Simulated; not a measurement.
A set of 12 reactions (ligand exchange), with CCSD(T)/CBS values in kJ/mol:

| reaction | ΔE |
| --- | --- |
| `[CH3][SnH]([F])[SiH3]` + H₂Se → `[CH3][SnH]([F])[SeH]` + SiH₄ | -64.1 |
| `C[SiH2]OCF` + H₂Se → `FCO[SiH2][SeH]` + CH₄ | -72.0 |
| `[CH3][Al]([SiH3])[SH]` + HCl → `[CH3][Al]([SiH3])[Cl]` + H₂S | -48.6 |
| `[CH3][SnH]([F])[SiH3]` + HCl → `[F][SnH]([SiH3])[Cl]` + CH₄ | -112.5 |
| `O[SiH2][S][GeH3]` + H–F → `O[SiH2]F` + `[SH][GeH3]` | -78.0 |
| `C[O][W](=[O])(=[O])[Cl]` + CH₃OH → `C[O][W](=[O])(=[O])[O]C` + HCl | 19.6 |
| `NB(F)O[SiH3]` + HBr → `NB(F)Br` + `O[SiH3]` | 46.1 |
| `[NH2][Nb](=[O])([F])[Cl]` + NH₃ → `[NH2][Nb]([NH2])(=[O])[F]` + HCl | 79.7 |
| `C[O][GaH][Br]` + H₂S → `C[O][GaH][SH]` + HBr | 43.0 |
| `[OH][GaH][BH]BF` + `CC(=O)O` → `CC(=O)OBF` + `[BH2][GaH][OH]` | -119.9 |
| `[SiH3][CH]1[CH2][GeH2]1` + `N=[C]1[CH2][GeH2]1` → `[SiH3]/N=[C]1/[CH2][GeH2]1` + `[CH2]1[CH2][GeH2]1` | -37.1 |
| `[CH3][Al]([SiH3])[SH]` + `N[AsH2]` → `[SiH3]N[AsH2]` + `[CH3][AlH][SH]` | -47.1 |

Calculated with an electronic-structure code (gas phase, PBE0-D4/def2-TZVP geometries, no zero-point term in ΔE). CCSD(T)/CBS adds triple-zeta CCSD(T) − MP2 to the extrapolated MP2 energy (def2 sets, frozen cores). This one scheme is used for every species. DFT in def2-TZVPP. B3LYP here is the variant with VWN-RPA as its local correlation; programs differ in this. def2 core potentials past Kr. For As, Br, Ga, Ge, Nb, Se, Sn, W outer-core shells are correlated without core-valence functions, which leaves a few kJ/mol of doubt a bond. Scalar relativity is left out up to krypton. Each species was taken in one conformer, which may not be the lowest.

(1) Give the mean, mean absolute and largest difference (level minus CCSD(T)/CBS, kJ/mol) for: r2SCAN-D4, PBE0-D4, ωB97X-V, ωB97M-V, B2PLYP, PBE, r2SCAN, PBE0, B3LYP, HF/def2-TZVPP, CCSD/def2-TZVPP, CCSD(T)/def2-TZVPP, MP2/CBS(def2), CCSD/CBS(def2). (An estimate is asked.)

The largest T1 diagnostic in the set is 0.022, for `[NH2][Nb]([NH2])(=[O])[F]` (customary mark 0.02).

CCSD(T)/CBS is a level of theory with its own doubt, and the functionals carry their triple-zeta basis error, so these figures describe this set and don't rank the functionals.

Answers

(1) Computed: 
| level | mean | mean absolute | largest |
| --- | --- | --- | --- |
| r2SCAN-D4 | 0.1 | 3.9 | -8.8 |
| PBE0-D4 | 3.5 | 4.8 | 15.0 |
| ωB97X-V | -0.3 | 3.2 | -6.9 |
| ωB97M-V | -0.9 | 2.7 | -5.7 |
| B2PLYP | -1.9 | 3.6 | -13.8 |
| PBE | 3.8 | 7.0 | 23.4 |
| r2SCAN | 0.0 | 4.2 | -9.2 |
| PBE0 | 3.1 | 4.6 | 16.2 |
| B3LYP | -2.0 | 5.8 | -19.8 |
| HF/def2-TZVPP | -6.6 | 13.0 | -32.5 |
| CCSD/def2-TZVPP | -0.1 | 4.0 | -9.9 |
| CCSD(T)/def2-TZVPP | 0.6 | 2.7 | 5.8 |
| MP2/CBS(def2) | -0.9 | 5.6 | 12.6 |
| CCSD/CBS(def2) | -0.8 | 2.0 | -5.2 |

Wall-clock times of runs on species here (2 to 13 atoms): PBE0-D4/def2-TZVPP single point (39 runs), 0.15 to 4.3 s each on 2 to 4 threads, plus one NVIDIA H100 GPU for one of the runs; B97M-V/def2-TZVPP single point (37 runs), 0.45 to 13 s each on 2 to 4 threads, plus one NVIDIA H100 GPU for one of the runs; PBE0-D4/def2-TZVP relaxation (39 runs), 0.6 to 83 s each on 2 to 4 threads, plus one NVIDIA H100 GPU for one of the runs; PBE0-D4/def2-TZVP vibrational analysis (37 runs), 1.2 s to 3.2 min each on 2 to 4 threads, plus one NVIDIA H100 GPU for one of the runs. They ran on various AMD EPYC, Arm Neoverse and Intel Xeon processors (where recorded). Some hosts and some GPUs were shared, so the times are rough. The program was a development build.
